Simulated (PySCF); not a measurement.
Compound: C₂H₁₂BOPSi₂.
SMILES with atom numbers: `[CH3:1][B:2]([CH3:3])[PH:4][SiH2:5][O:6][SiH3:7]` (hydrogens: H8, H9, H10 on C1; H11, H12, H13 on C3; H14 on P4; H15, H16 on Si5; H17, H18, H19 on Si7)

A PySCF run (density fitting, gas phase, GFN2-xTB geometry) gave HOMO -6.95 eV, LUMO -1.24 eV, dipole 0.73 D and E = -1103.957 Eh.

Question: Which of these levels was it?
A. B3LYP/pcSseg-1
B. wB97X-D/6-31G
C. LC-wPBE/pcSseg-0
D. PBE0/pcSseg-1
E. PBE0/3-21G

Answer: A. It is B3LYP/pcSseg-1. All candidates on this geometry:

```
                                                level and settings                    kind  basis functions  SCF cycles      E (Eh)  HOMO (eV)  LUMO (eV)  dipole (D)
                                                    B3LYP/pcSseg-1           global hybrid              200          13  -1103.9573      -6.95      -1.24        0.73
                                                     PBE0/pcSseg-1           global hybrid              200          14  -1103.2808      -7.17      -1.10        0.82
                    PBE0/3-21G, fitting basis def2-universal-jkfit           global hybrid               99          10  -1097.4988      -6.96      -0.79        1.08
                                 wB97X-D/6-31G, level shift 0.3 Eh  range-separated hybrid               99          14  -1103.6327      -8.68       1.07        1.05
LC-wPBE/pcSseg-0, start guess vsap, fitting basis def2-qzvpp-jkfit  range-separated hybrid               99          14  -1102.0186      -9.72       1.06        1.23
```

The nearest other candidate, by the summed differences of HOMO and LUMO, is PBE0/pcSseg-1: its HOMO differs by -0.22 eV and its LUMO by +0.14 eV. wB97X-D ran without the empirical dispersion term, which would shift the total energy alone. Cycle counts include a coarse-grid stage where the run had one.

Shape of the structure used: `[CH3:1][B:2]([CH3:3])[PH:4][SiH2:5][O:6][SiH3:7]`: C1–B2–P4–Si5 -69°, B2–P4–Si5–O6 74°, P4–Si5–O6–Si7 37°.

Wall-clock times with 19 atoms in the input: TDDFT PBE0/3-21G, 32 s; LC-wPBE/pcSseg-0 NMR shielding, 34 s; wB97X-D/6-31G indirect spin-spin coupling, 62 s; B3LYP/pcSseg-1 NMR shielding, 85 s; PBE0/pcSseg-1 NMR shielding, 93 s. They ran on one thread of Arm Neoverse N1. Each time covers all that its run computed. The hosts were shared with other jobs, which can slow a run.
